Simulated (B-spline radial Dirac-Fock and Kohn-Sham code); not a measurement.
## Total and shell-resolved photoionisation of Li⁺

System: Li⁺, configuration 1s2.

Input file task.json (cfg lists n, l and occupation; rrms is the nuclear radius in fm):

```json
{"items": [{
  "Z": 3,
  "q": 1,
  "cfg": [[1, 0, 2]],
  "A": 7,
  "rrms": 2.444,
  "do": ["binding", "quiet", "photo"],
  "hv": [31.0, 38.7, 77.7, 89.2, 92.3, 101.0, 183.0, 265.0, 679.0, 1060.0, 1370.0, 1780.0, 2220.0, 6560.0, 8520.0, 10400.0, 14900.0, 22500.0, 26800.0, 30800.0, 35300.0, 36200.0, 73900.0, 127000.0]
}]}
```

Run with: `python xray_run.py task.json out`

Model: a relativistic central-field model (Hartree-Slater potential of the initial state, Latter tail, multipole expansion of the photon field, Dirac-Fock thresholds). Program: a radial B-spline solver.

Computed thresholds (eV): K 74.46.

```csv
photon energy (eV),total (b),K (%)
77.7,2.524e+06,100.0
89.2,1.831e+06,100.0
92.3,1.689e+06,100.0
101,1.361e+06,100.0
183,306500,100.0
265,115300,100.0
679,8171,100.0
1060,2138,100.0
1370,960.0,100.0
1780,415.6,100.0
2220,202.9,100.0
6560,5.915,100.0
8520,2.474,100.0
10400,1.267,100.0
14900,0.3765,100.0
22500,0.09374,100.0
26800,0.05194,100.0
30800,0.03242,100.0
35300,0.02039,100.0
36200,0.01872,100.0
73900,0.001651,100.0
127000,0.0002672,100.0
```

Q: With what power of the photon energy does the total fall between 73900 and 127000 eV?

A: As E^-3.36. The non-relativistic Born limit for an s electron far above threshold is E^-3.5; near threshold and at relativistic energies the fall is slower.

Run: 0.21 s of CPU time on 1 thread of Intel(R) Xeon(R) 6975P-C (shared host), peak memory 0.42 GiB.
